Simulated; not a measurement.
Reactions of `BC(B)(C)F`.

Gas-phase electronic energies from the program, PBE0-D4/def2-TZVP geometries. CCSD(T)/CBS adds triple-zeta CCSD(T) − MP2 to the extrapolated MP2 energy (def2 sets, frozen cores). Double bonds are as drawn, so ΔE can hold a change between cis and trans. Functionals use def2-TZVPP. B3LYP here is the variant with VWN-RPA as its local correlation; programs differ in this. For As, Ge, Se outer-core shells are correlated without core-valence functions, which leaves a few kJ/mol of doubt a bond. Scalar relativity is left out up to krypton. Each species was taken in one conformer, which may not be the lowest. Close contacts that the SMILES don't draw, and that count in the energies: Cl···B 2.08 Å in `BC(C)(F)Cl`.

| reaction | B3LYP-D4 (kJ/mol) | ωB97M-V (kJ/mol) | CCSD/CBS(def2) (kJ/mol) | CCSD(T)/CBS(def2) (kJ/mol) |
| --- | --- | --- | --- | --- |
| `BC(B)(C)F` + `CCCl` → `BCCl` + `BC(C)(C)F` | -5 | 2 | -10 | -3 |
| `BC(B)(C)F` + `OCO[SiH3]` → `BOCO[SiH3]` + `BC(C)F` | -153 | -140 | -151 | -145 |
| `BC(B)(C)F` + `CCBO` → `BCCBO` + `BC(C)F` | 2 | 11 | -2 | 5 |
| `BC(B)(C)F` + `C/C=C(\F)OC` → `BO/C(F)=C/C` + `BC(C)(C)F` | -189 | -180 | -195 | -190 |
| `BC(B)(C)F` + `[F][GeH2][CH2]Cl` → `B[CH2][GeH2][F]` + `BC(C)(F)Cl` | -75 | -70 | -69 | -71 |
| `BC(B)(C)F` + `[SiH3]CBS` → `BCBS` + `BC(C)(F)[SiH3]` | 0 | 7 | 3 | 5 |
| `BC(B)(C)F` + `BN=C` → `BC=NB` + `BC(C)F` | -9 | 5 | -9 | -3 |
| `BC(B)(C)F` + `C[SeH]` → `B[Se]C` + `BC(C)F` | -100 | -87 | -104 | -100 |
| `BC(B)(C)F` + `C[SiH](F)P` → `BP[SiH](C)F` + `BC(C)F` | -47 | -32 | -48 | -44 |
| `BC(B)(C)F` + `N[AsH][SiH3]` → `B[AsH]N` + `BC(C)(F)[SiH3]` | 17 | 24 | 16 | 16 |

Largest T1 diagnostic: 0.017, for `BC=NB`.

Wall-clock times of runs on species here (6 to 13 atoms): PBE0-D4/def2-TZVPP single point (25 runs), 1.2 to 9.6 s each; B97M-V/def2-TZVPP single point (19 runs), 3.1 to 24 s each; PBE0-D4/def2-TZVP relaxation (25 runs), 8 s to 5.3 min each; PBE0-D4/def2-TZVP vibrational analysis (19 runs), 40 s to 5.5 min each. They ran on 2 to 4 threads of various AMD EPYC, Arm Neoverse and Intel Xeon processors (where recorded). Some hosts were shared, so the times are rough. The program was a development build.
